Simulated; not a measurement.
(1) Predict a relaxed structure of Si(amdMe)2 (C₈H₁₈N₄Si), charge 0, singlet, at PBE-D4/def2-SVP.

Results:

(1) 
```tsv
atom	x (Å)	y (Å)	z (Å)
Si1	0.609	-1.025	-0.166
N2	0.831	-0.396	1.838
C3	1.003	-0.937	3.159
C4	1.454	0.685	1.380
C5	2.304	1.640	2.167
N6	1.303	0.731	0.042
C7	1.773	1.766	-0.835
H8	2.068	-1.077	3.460
H9	0.522	-1.935	3.209
H10	0.520	-0.306	3.943
H11	3.382	1.397	2.043
H12	2.068	1.600	3.247
H13	2.162	2.681	1.813
H14	1.517	1.490	-1.876
H15	2.877	1.920	-0.786
H16	1.290	2.750	-0.631
N17	-0.322	-0.461	-1.977
C18	-0.124	-0.538	-3.399
C19	-1.492	-0.620	-1.369
C20	-2.841	-0.738	-2.021
N21	-1.272	-0.784	-0.050
C22	-2.270	-0.933	0.971
H23	-0.584	-1.435	-3.877
H24	0.963	-0.584	-3.613
H25	-0.522	0.358	-3.933
H26	-3.134	-1.806	-2.120
H27	-2.844	-0.288	-3.031
H28	-3.621	-0.242	-1.411
H29	-1.761	-1.074	1.944
H30	-2.942	-1.809	0.808
H31	-2.917	-0.031	1.069
```
Point group C2 (tolerance 0.1 Å). This is one stationary point.

Run time: the PBE-D4/def2-SVP relaxation behind this (31 atoms in its input) needed 23 s on one NVIDIA H100 GPU, with 2 threads of AMD EPYC 7R13. The host and GPU were shared, and the program was a development build.
